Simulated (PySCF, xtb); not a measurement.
C2H3BF2O, SMILES CC(=O)B(F)F. One conformer was computed; it need not be the lowest.

Harmonic wavenumbers (cm⁻¹) from GFN2-xTB (xtb) at its own minimum, in rising order: 14, 114, 125, 176, 327, 487, 540, 597, 662, 954, 963, 1098, 1266, 1304, 1351, 1438, 1440, 1746, 3020, 3028, 3052.

What does PySCF with ωB97X-D3(BJ)/def2-SVP give at its own minimum? (The exact figures need the calculation; the answer reports its results.)

34, 131, 171, 343, 346, 436, 554, 669, 699, 963, 1004, 1148, 1355, 1402, 1439, 1449, 1480, 1848, 3065, 3154, 3199. Paired by order, the mean absolute difference is 61 cm⁻¹ and the zero-point energies are 33.9 and 35.6 kcal/mol.
